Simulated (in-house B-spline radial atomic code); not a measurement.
Orbital energies and mean radii along the 107-electron series, configuration 1s2 2s2 2p6 3s2 3p6 3d10 4s2 4p6 4d10 4f14 5s2 5p6 5d10 5f14 6s2 6p6 6d3/2(4) 6d5/2(1) 7s2. The effective charge is n√(-2ε), a non-relativistic measure. Computed with a B-spline radial code for spherical atoms: Dirac-Hartree-Fock, jj configuration that fills j = l - 1/2 first, finite nuclei.

For ions that NIST doesn't list, the configuration is carried over from the isoelectronic series.

| ion | Z | energy of 6d5/2 (Eh) | mean radius of 6d5/2 (bohr) | energy of 7s1/2 (Eh) | mean radius of 7s1/2 (bohr) | energy of 5f5/2 (Eh) | mean radius of 5f5/2 (bohr) | energy of 6p1/2 (Eh) | mean radius of 6p1/2 (bohr) | effective charge of 6d5/2 |
| --- | --- | --- | --- | --- | --- | --- | --- | --- | --- | --- |
| Bh | 107 | -0.25973 | 2.307 | -0.33072 | 3.0321 | -1.8294 | 0.82084 | -2.8613 | 1.1656 | 4.3245 |
| Hs+ | 108 | -0.63812 | 2.0155 | -0.65207 | 2.6955 | -2.4814 | 0.79266 | -3.4716 | 1.1288 | 6.7782 |
| Mt2+ | 109 | -1.0804 | 1.8375 | -1.0277 | 2.4568 | -3.2218 | 0.76676 | -4.1641 | 1.0931 | 8.8199 |
| Ds3+ | 110 | -1.576 | 1.7081 | -1.4493 | 2.2739 | -4.0348 | 0.74289 | -4.9244 | 1.0589 | 10.652 |
| Rg4+ | 111 | -2.1186 | 1.6062 | -1.9128 | 2.1266 | -4.912 | 0.72082 | -5.7452 | 1.0263 | 12.351 |
| Cn5+ | 112 | -2.7045 | 1.5222 | -2.4154 | 2.0038 | -5.8483 | 0.70033 | -6.6227 | 0.99539 | 13.954 |
| Fl7+ | 114 | -3.9959 | 1.3886 | -3.532 | 1.8071 | -7.8854 | 0.66339 | -8.5395 | 0.93821 | 16.962 |
| Mc8+ | 115 | -4.698 | 1.3337 | -4.1443 | 1.726 | -8.9817 | 0.64664 | -9.5767 | 0.91174 | 18.392 |
| Lv9+ | 116 | -5.436 | 1.2846 | -4.7917 | 1.6535 | -10.128 | 0.63088 | -10.666 | 0.88655 | 19.784 |
| Ts10+ | 117 | -6.209 | 1.2402 | -5.4741 | 1.5879 | -11.322 | 0.61602 | -11.807 | 0.86254 | 21.143 |
| Og11+ | 118 | -7.0161 | 1.1997 | -6.1911 | 1.5281 | -12.564 | 0.60196 | -13.001 | 0.83961 | 22.476 |

Problem. How does the screening of 6d5/2 change?

Solution. Z less the effective charge goes from 102.68 at Z = 107 to 95.52 at Z = 118.

Timing: 11 timed runs behind this took 1.4 to 2.4 s of wall time each (median 1.8 s), on one thread (processor not recorded).
